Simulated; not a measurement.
Values are calculated unless marked as measured or tabulated.
Pa12+, 79 electrons, occupied as [Xe] 4f14 5d10 6s1. Code: a radial shooting solver on a logarithmic mesh with Libxc functionals. Model: non-relativistic Kohn-Sham, TPSS, spin-polarised, spherical densities, point nucleus; open shells are filled with parallel spins first (spin-orbit coupling, left out, can overturn this in heavy ions); meta-GGA in the generalised Kohn-Sham scheme; relativity is left out, which matters for an element this heavy.

Normalised radial functions P(r) = r R(r), r in bohr:

r,5s up,5p up,5d down
0.002327,0.1350,0.0092,0.0001
0.003104,0.1668,0.0159,0.0003
0.00414,0.2003,0.0269,0.0007
0.005521,0.2308,0.0449,0.0015
0.007364,0.2500,0.0732,0.0035
0.009822,0.2452,0.1160,0.0076
0.0131,0.1998,0.1762,0.0164
0.01747,0.0985,0.2526,0.0341
0.0233,-0.0616,0.3331,0.0681
0.03108,-0.2514,0.3864,0.1281
0.04146,-0.3915,0.3588,0.2229
0.05485,-0.3668,0.1987,0.3442
0.07316,-0.0943,-0.1108,0.4623
0.09758,0.3358,-0.4435,0.4858
0.1301,0.5768,-0.5283,0.3008
0.1736,0.2617,-0.1455,-0.1219
0.2315,-0.4687,0.5100,-0.5816
0.3088,-0.8176,0.7768,-0.6783
0.4118,-0.1812,0.1861,-0.1677
0.5493,0.9239,-0.8374,0.6777
0.7326,1.4110,-1.3635,1.2323
0.9771,1.0027,-1.0558,1.1249
1.303,0.3884,-0.4618,0.6216
1.738,0.0770,-0.1081,0.2012
2.318,0.0067,-0.0117,0.0335
3.092,0.0002,-0.0005,0.0023
4.124,0.0000,0.0000,0.0001

5s up: eigenvalue -402.53 eV, 4 radial nodes at r = 0.0211, 0.0782, 0.194, 0.432 bohr, <r> = 0.763 bohr, 90 % of the charge inside 1.07 bohr. 5p up: eigenvalue -353.73 eV, 3 radial nodes at r = 0.0667, 0.185, 0.435 bohr, <r> = 0.794 bohr, 90 % of the charge inside 1.12 bohr. 5d down: eigenvalue -267.72 eV, 2 radial nodes at r = 0.162, 0.437 bohr, <r> = 0.870 bohr, 90 % of the charge inside 1.25 bohr.

Timing: the calculation behind this took 0.3 s of wall time on one thread (processor not recorded).
